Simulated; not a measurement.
Neutral roentgenium, 111 electrons, occupied as [Hg] 5f14 6p5 6d10 7s1 7d1 (a chosen configuration; the ground configuration is not known).

All-electron calculation, Dirac Kohn-Sham, BLYP, spin-unpolarised, spherical densities, point nucleus; open shells fill j = l - 1/2 first. Program: a radial shooting solver on a logarithmic mesh with Libxc functionals.

Energy parts (eV):
total: -1261153.04
kinetic: 1824476.36
electron-nucleus: -3516274.17
Hartree: 449548.75
exchange-correlation: -18903.98

Orbitals (lengths in bohr, moments of r in powers of bohr; r(90%) holds 90 % of the orbital's charge):
\begin{tabular}{lrrrrrr}
orbital & occ. & eigenvalue (eV) & <r^2> & r(90%) & <r> & small-component weight \\ \hline
1s1/2 & 2 & -188186.0 & 0.0001432 & 0.0189 & 0.009897 & 2.04e-01 \\
2s1/2 & 2 & -38076.54 & 0.002043 & 0.0658 & 0.04070 & 5.02e-02 \\
2p1/2 & 2 & -36857.44 & 0.001331 & 0.0558 & 0.03180 & 5.03e-02 \\
2p3/2 & 4 & -26498.87 & 0.002485 & 0.0735 & 0.04509 & 3.81e-02 \\
3s1/2 & 2 & -10165.59 & 0.01353 & 0.161 & 0.1080 & 1.76e-02 \\
3p1/2 & 2 & -9628.204 & 0.01190 & 0.154 & 0.1002 & 1.75e-02 \\
3p3/2 & 4 & -7127.765 & 0.01791 & 0.186 & 0.1239 & 1.39e-02 \\
3d3/2 & 4 & -6375.094 & 0.01311 & 0.165 & 0.1056 & 1.38e-02 \\
3d5/2 & 6 & -5945.814 & 0.01463 & 0.173 & 0.1121 & 1.30e-02 \\
4s1/2 & 2 & -2886.973 & 0.06102 & 0.333 & 0.2320 & 6.82e-03 \\
4p1/2 & 2 & -2635.824 & 0.05957 & 0.332 & 0.2282 & 6.70e-03 \\
4p3/2 & 4 & -1926.418 & 0.08388 & 0.392 & 0.2716 & 5.30e-03 \\
4d3/2 & 4 & -1561.677 & 0.07975 & 0.388 & 0.2631 & 5.07e-03 \\
4d5/2 & 6 & -1446.805 & 0.08665 & 0.404 & 0.2746 & 4.78e-03 \\
4f5/2 & 6 & -967.7666 & 0.07450 & 0.387 & 0.2540 & 4.43e-03 \\
4f7/2 & 8 & -934.1182 & 0.07754 & 0.394 & 0.2594 & 4.31e-03 \\
5s1/2 & 2 & -743.2034 & 0.2372 & 0.648 & 0.4602 & 2.56e-03 \\
5p1/2 & 2 & -633.9984 & 0.2479 & 0.666 & 0.4694 & 2.44e-03 \\
5p3/2 & 4 & -432.5884 & 0.3462 & 0.786 & 0.5553 & 1.87e-03 \\
5d3/2 & 4 & -280.9550 & 0.3930 & 0.849 & 0.5888 & 1.63e-03 \\
5d5/2 & 6 & -252.4982 & 0.4280 & 0.886 & 0.6147 & 1.52e-03 \\
5f5/2 & 6 & -74.8244 & 0.6075 & 1.09 & 0.7221 & 1.08e-03 \\
5f7/2 & 8 & -68.9859 & 0.6379 & 1.12 & 0.7397 & 1.04e-03 \\
6s1/2 & 2 & -135.5773 & 1.001 & 1.33 & 0.9476 & 7.48e-04 \\
6p1/2 & 2 & -97.4512 & 1.160 & 1.45 & 1.018 & 6.47e-04 \\
6p3/2 & 3 & -56.6273 & 1.767 & 1.80 & 1.255 & 4.30e-04 \\
6d3/2 & 4 & -15.5963 & 3.238 & 2.52 & 1.673 & 2.39e-04 \\
6d5/2 & 6 & -12.5356 & 3.799 & 2.74 & 1.807 & 2.05e-04 \\
7s1/2 & 1 & -14.3993 & 6.468 & 3.48 & 2.396 & 1.14e-04 \\
7p1/2 & 0 & -7.0980 & 10.25 & 4.46 & 2.993 & 6.92e-05 \\
7p3/2 & 0 & -3.9321 & 18.83 & 6.10 & 4.042 & 3.58e-05 \\
7d3/2 & 1 & -0.5705 & 121.6 & 15.6 & 10.24 & 3.83e-06 \\
7d5/2 & 0 & -0.5399 & 130.3 & 16.1 & 10.63 & 3.62e-06 \\
\end{tabular}

The highest occupied level is 7d3/2 at -0.570 eV. The configuration is held as typed, so some empty levels lie below it. Summed over all electrons, <r^2> = 191.4 bohr^2, which gives a Langevin (diamagnetic) susceptibility term of -152 x 10^-6 cm^3/mol. The density falls to 0.001 e/bohr^3 at r = 4.15 bohr.

Time and hardware: the run behind this took 0.31 s of wall time on one thread (processor not recorded).
